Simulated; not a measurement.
The numbers below are computed, except where a source is named.
Problem. The mean radii <r> (bohr) of the occupied orbitals of an atom or ion are listed with their occupations. Code: a radial shooting solver on a logarithmic mesh with Libxc functionals. Model: scalar-relativistic Kohn-Sham, BLYP, spin-polarised, spherical densities, finite nucleus; Fermi nuclear charge, rms radius of each element as measured or else 0.836 A^(1/3) + 0.57 fm.

orbital  occ.      <r>
1s up       1  0.01220
1s down     1  0.01220
2s up       1  0.05098
2s down     1  0.05095
2p up       3  0.04849
2p down     3  0.04846
3s up       1   0.1284
3s down     1   0.1285
3p up       3   0.1326
3p down     3   0.1328
3d up       5   0.1198
3d down     2   0.1200

Name the element and its charge. Open shells, if any, are filled with parallel spins first.

Solution. Z = 99, einsteinium, charge +74: Es74+ in [Ar] 3d7. The 1s radius gives Z: for a bare nucleus <r> = (2 gamma + 1)/(2Z) with gamma = sqrt(1 - (Z/c)^2), 0.01203 bohr for Z = 99, and screening makes it slightly larger (0.01220 here). The occupations add up to 25, and the charge is Z minus that.

The calculation behind this took 0.2 s (wall time) on one thread (processor not recorded).
